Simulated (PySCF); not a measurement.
Caution: the highest occupied level lies above zero, a sign of self-interaction error and of too few diffuse functions. This singlet lies 0.57 eV below the relaxed triplet at the level frozen-core CCSD(T)/aug-cc-pVTZ.

Cartesian coordinates (Å):
```xyz
5

O     -1.7261    -0.6279    -0.4443
C     -0.6223    -0.3488    -0.0522
Al     1.1587    -0.2606     0.7783
H     -0.4839     0.8399     0.3816
H      1.6737     0.3974    -0.6635
```
Charge -1, spin multiplicity 1.

Q: Give the HOMO and total energy at the level PBE-D3(BJ)/def2-TZVPD // B3LYP-D3(BJ)/def2-TZVPD run with PySCF 2.14.0.

A: 
```json
{
 "HOMO": "0.41 eV",
 "total_energy": "-9707.20 eV"
}
```
